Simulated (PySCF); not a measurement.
# Static response to an electric field

Compound: Zr(OEt)2Cl2, C₄H₁₀Cl₂O₂Zr (singlet state).
Cartesian coordinates in Å at the PBE0-D3(BJ)/def2-SVP level; atoms count from 1:
```
atom  x, y, z in Å
Zr1   -1.5421   -0.1778   -1.4122
O2    -1.8498   -0.0177    0.4484
C3    -1.9096    0.1359    1.8337
C4    -0.5383    0.0344    2.4651
H5    -2.3687    1.1150    2.0596
H6    -2.5826   -0.6381    2.2435
H7    -0.6050    0.1612    3.5562
H8    -0.0871   -0.9482    2.2590
H9     0.1323    0.8119    2.0680
O10    0.3043   -0.0642   -1.8028
C11    1.6809    0.0212   -2.0083
C12    2.4390    0.0321   -0.6990
H13    1.9960   -0.8351   -2.6309
H14    1.8940    0.9369   -2.5882
H15    3.5223    0.0967   -0.8813
H16    2.1406    0.8940   -0.0829
H17    2.2388   -0.8867   -0.1267
Cl18  -2.6282    1.6286   -2.4903
Cl19  -2.2997   -2.3064   -2.1264
```

Level: wB97X-D/def2-SVPD (PySCF), static field, nuclei fixed, core orbitals frozen in the response. The polarisability tensor in these axes (au):

```
x   131.59   0.17   2.41
y     0.17 119.16   0.83
z     2.41   0.83 131.53
```

Give the principal values, the mean and the anisotropy Δα = √{½[(α1 − α2)² + (α2 − α3)² + (α1 − α3)²]}.

Principal values 119.10, 129.17 and 134.01 au; mean 127.43 au = 18.88 Å³ = 21.01 × 10⁻⁴⁰ C²·m²/J; Δα = 13.17 au (10 % of the mean).

What is the dipole moment, and where does it point?

(3.34, 0.55, 3.12) D, 4.60 D in size, pointing from the negative to the positive side. Measured along this direction, the outermost atoms are Cl18 and Cl19 at the negative end and H7 and H15 at the positive end.

Form Σ f/ω² (atomic units) for the 10 lowest TDDFT singlets, given as eV and f, and set it beside the mean polarisability, which is this sum over all singlets: 6.31, 0.0000; 6.42, 0.0043; 6.46, 0.0174; 6.66, 0.0124; 6.80, 0.0096; 6.81, 0.0145; 6.89, 0.0238; 6.90, 0.0132; 6.94, 0.0006; 7.11, 0.0235.

They add up to 1.91 au, 1.5 % of the 127.43 au; the largest single term is 0.37 au, from the state at 6.89 eV. Terms in order: 0.00, 0.08, 0.31, 0.21, 0.15, 0.23, 0.37, 0.21, 0.01, 0.34 au. Higher excitations give the rest. The strengths listed sum to 0.119.

Estimate the molar refractivity from the static electronic polarisability.

Lorentz–Lorenz: R = (4π/3)N_A α = 2.5225 cm³/(mol·Å³) × 18.88 Å³ = 47.6 cm³/mol, in the limit of long wavelengths.

Refractivity n − 1 of an ideal gas of it at 400 K and 1 atm, from the electronic α?

N = p/kT = 1.8347 × 10¹⁹ cm⁻³, so n − 1 = 2π × N × 18.88 × 10⁻²⁴ cm³ = 2177 × 10⁻⁶ at long wavelengths.

Geometry: PBE0-D3(BJ)/def2-SVP; no solvent, vibrations or thermal averaging. Atoms past krypton carry effective core potentials; spin–orbit coupling is left out.

The TDDFT wB97X-D/def2-SVPD run behind this (19 atoms in its input) took 2.3 min of wall time on one thread of Arm Neoverse V2, with a peak memory of 1.7 GiB. The host was shared, so the time is rough.
